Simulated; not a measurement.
All-electron atom: Db I in [Rn] 5f14 6d3 7s1 6f1 (not the ground configuration).

Calculated with a radial shooting solver on a logarithmic mesh with Libxc functionals: scalar-relativistic Kohn-Sham, PBE, spin-polarised, spherical densities, point nucleus; open shells are filled with parallel spins first (spin-orbit coupling, left out, can overturn this in heavy ions).

Energy parts (hartree):
total: -39519.3923
kinetic: 50228.7259
electron-nucleus: -103479.0792
Hartree: 14335.1813
exchange-correlation: -604.2203

Orbitals (lengths in bohr, moments of r in powers of bohr):
orbital  occ.  eigenvalue (hartree)       <r^4>    <1/r>
1s up       1             -5967.437   9.180e-08    162.0
1s down     1             -5967.437   9.180e-08    162.0
2s up       1             -1177.900  0.00001169    38.15
2s down     1             -1177.898  0.00001169    38.15
2p up       3             -918.8818  0.00001276    28.72
2p down     3             -918.8799  0.00001276    28.72
3s up       1             -309.6353   0.0004134    13.77
3s down     1             -309.6347   0.0004134    13.77
3p up       3             -239.9003   0.0005657    11.20
3p down     3             -239.8998   0.0005657    11.20
3d up       5             -192.4805   0.0004479    10.19
3d down     5             -192.4792   0.0004479    10.19
4s up       1             -85.05197    0.007868    6.024
4s down     1             -85.05034    0.007868    6.024
4p up       3             -62.46504     0.01204    5.038
4p down     3             -62.46349     0.01204    5.038
4d up       5             -44.39085     0.01469    4.531
4d down     5             -44.38900     0.01469    4.531
4f up       7             -26.71686     0.01414    4.186
4f down     7             -26.71520     0.01414    4.186
5s up       1             -20.53945      0.1216    2.815
5s down     1             -20.53575      0.1216    2.815
5p up       3             -13.19933      0.2153    2.345
5p down     3             -13.19629      0.2152    2.345
5d up       5              -6.85064      0.3977    1.982
5d down     5              -6.84752      0.3966    1.982
6s up       1              -3.30335       2.714    1.209
6s down     1              -3.28094       2.646    1.216
6p up       3              -1.57073       7.780   0.9129
6p down     3              -1.52079       7.389   0.9249
5f up       7              -1.05929       1.867    1.460
5f down     7              -1.04671       1.747    1.469
7s up       1              -0.43485       132.2   0.4333
7s down     0              -0.34107       138.8   0.4305
6d up       3              -0.32119       73.26   0.5463
6d down     0              -0.23348       74.81   0.5553
7p up       0              -0.18295       606.9   0.2988
7d up       0              -0.03950       31580   0.1119
6f up       1              -0.01735      114300  0.06788

The highest occupied level is 6f up at -0.472 eV. The configuration is held as typed, so some empty levels lie below it. Summed over all electrons, <r^2> = 358.7 bohr^2, which gives a Langevin (diamagnetic) susceptibility term of -284 x 10^-6 cm^3/mol. Spin moment in Bohr magnetons: 5.

The calculation behind this needed 0.54 s of wall time on one thread (processor not recorded).
